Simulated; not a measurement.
Results of a calculation; reference values are marked as such.
Polarisability of the rutherfordium ion Rf+, [Rn] 5f14 6d1 7s2, at imaginary frequency. Code: a radial shooting solver on a logarithmic mesh with Libxc functionals. Model: scalar-relativistic Kohn-Sham, exchange-only LDA, spin-polarised, spherical densities, finite nucleus; open shells are filled with parallel spins first (spin-orbit coupling, left out, can overturn this in heavy ions); Fermi nuclear charge, rms radius 5.95 fm (estimated from 0.836 A^(1/3) + 0.57 fm). Response by self-consistent Sternheimer equations with the Hartree and adiabatic exchange-only LDA kernel, the relativistic mass of each level held fixed and spin-orbit coupling left out.

w (hartree)  alpha1(iw) (bohr^3)
0.00266                    46.48
0.0143                     46.31
0.0360                     45.37
0.0697                     42.78
0.118                      37.93
0.186                      31.04
0.280                      23.28
0.413                      16.27
0.605                      10.89
0.892                      7.128
1.35                       4.531
2.12                       2.694
3.59                       1.399
6.94                      0.5545
17.5                      0.1255

Static values: alpha1 = 46.49 bohr^3 (6.889 angstrom^3; uncoupled 86.09). C6 = 489.0, triple-dipole C9 = 15410 atomic units. One-pole (London) frequency 4 C6 / (3 alpha1^2) = 0.302 hartree, against 0.324 for minus the highest occupied eigenvalue.

Run time: the calculation behind this took 4.6 s (wall time) on one thread (processor not recorded).
